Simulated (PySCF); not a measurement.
Electronic absorption of C2H12Si4

C2H12Si4.
Geometry (GFN2-xTB, Å), atoms numbered from 1 in this order:
```
atom  x, y, z in Å
C1    -2.3170    0.8977    0.1436
C2    -1.5879   -0.4093   -0.1530
Si3   -0.3531   -0.2683   -1.6420
Si4    1.3861   -0.8171   -0.1536
Si5    3.1360    0.6402    0.2577
Si6   -0.4520   -0.9939    1.3067
H7    -1.6080    1.6950    0.3638
H8    -2.9787    0.7925    1.0031
H9    -2.9205    1.2122   -0.7077
H10   -2.3540   -1.1617   -0.3637
H11   -0.3976    1.0803   -2.2236
H12   -0.7406   -1.1644   -2.7396
H13    1.9838   -2.1389   -0.4590
H14    3.9745    0.2304    1.3876
H15    4.0375    0.7941   -0.8875
H16    2.6311    1.9785    0.5751
H17   -0.8940   -2.2915    1.8357
H18   -0.5543   -0.0696    2.4448
```

Theory: PySCF, TDDFT wB97X-D/def2-SVPD, vertical, gas phase, core orbitals frozen in the response.

```json
{"state": "S1", "E (eV)": "5.44", "E (kJ/mol)": "525", "λ (nm)": "227.8", "f": "0.011", "symmetry": "A″", "main configurations (H = HOMO, L = LUMO)": "H-1→L (90%)"}
{"state": "S2", "E (eV)": "5.58", "E (kJ/mol)": "538", "λ (nm)": "222.4", "f": "0.047", "symmetry": "A′", "main configurations (H = HOMO, L = LUMO)": "H→L (92%)"}
{"state": "S3", "E (eV)": "5.92", "E (kJ/mol)": "571", "λ (nm)": "209.4", "f": "0.0072", "symmetry": "A″", "main configurations (H = HOMO, L = LUMO)": "H-2→L (84%)"}
{"state": "S4", "E (eV)": "6.11", "E (kJ/mol)": "590", "λ (nm)": "202.9", "f": "0.013", "symmetry": "A″", "main configurations (H = HOMO, L = LUMO)": "H→L+2 (42%), H-1→L+1 (37%), H-2→L (10%)"}
{"state": "S5", "E (eV)": "6.32", "E (kJ/mol)": "610", "λ (nm)": "196.2", "f": "0.0015", "symmetry": "–", "main configurations (H = HOMO, L = LUMO)": "H→L+1 (92%)"}
{"state": "S6", "E (eV)": "6.32", "E (kJ/mol)": "610", "λ (nm)": "196.1", "f": "0.061", "symmetry": "A″", "main configurations (H = HOMO, L = LUMO)": "H→L+2 (40%), H-2→L+1 (34%), H-1→L+1 (18%)"}
{"state": "S7", "E (eV)": "6.63", "E (kJ/mol)": "640", "λ (nm)": "187.0", "f": "0.182", "symmetry": "A′", "main configurations (H = HOMO, L = LUMO)": "H-1→L+2 (78%), H-3→L (10%)"}
{"state": "S8", "E (eV)": "6.63", "E (kJ/mol)": "640", "λ (nm)": "186.9", "f": "0.135", "symmetry": "A″", "main configurations (H = HOMO, L = LUMO)": "H-2→L+1 (52%), H-1→L+1 (24%), H→L+2 (9%)"}
```

Triplets, Tamm–Dancoff:

```csv
state,E (eV),λ (nm),"main configurations (H = HOMO, L = LUMO)"
T1,4.93,251.6,H-1→L (85%)
T2,5.00,248.0,H→L (85%)
T3,5.57,222.4,H-1→L+1 (83%)
```

The lowest singlet lies at 5.44 eV (228 nm, ultraviolet) and is weak; its leading configuration is HOMO-1→LUMO (90%). The strongest level in the table is S7 at 6.63 eV (187 nm, f = 0.182). S5/S6 and S7/S8 lie within about 0.01 eV of each other in each set. Löwdin shares by element: HOMO silicon 48% or more, carbon 20% or more (atoms not listed hold the other 32%); LUMO silicon 66% (atoms not listed hold the other 34%). The listed states span 1.19 eV, and the widest gap between neighbours is 0.34 eV (S2 to S3). Of the 8 states listed, 6 reach f = 0.01 and none stays under 0.0005. Weighted by f, the mean energy of these states is 6.43 eV. Symmetry labels in Cs follow from the direction of the transition dipole and are given only for states with f of 0.002 or more. Singlets were solved by full linear response, triplets in the Tamm–Dancoff approximation.

Time and hardware: the TDDFT wB97X-D/def2-SVPD run behind this (18 atoms in its input) took 2.3 min on one thread of Intel Xeon at 2.5 GHz, with a peak memory of 1 GiB. The host was shared with other jobs.
